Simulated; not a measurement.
Tl, quartet (a higher spin typed on purpose: the atom's ground state is a doublet, and this is an excited state, 6s1 6p2) (core potentials on Tl).

The input:
Input:
```yaml
crystal:
  periodic: [false, false, false]
  atoms:
    - {symbol: Tl, position_ang: [0.00000000, 0.00000000, 0.00000000]}
basis:
  gaussian:
    orbitals: def2-SV_P_.json
hamiltonian:
  xc: pbe
magnetization: {spin_polarized: true, initial_magnetization: 3}
```
The basis file holds def2-SV(P) in the JSON format of the Basis Set Exchange.

What total energy does PBE/def2-SV(P) give?

-172.3015 Eh

What number of basis functions does PBE/def2-SV(P) give?

26

Give the <S^2> at the level PBE/def2-SV(P).

3.752
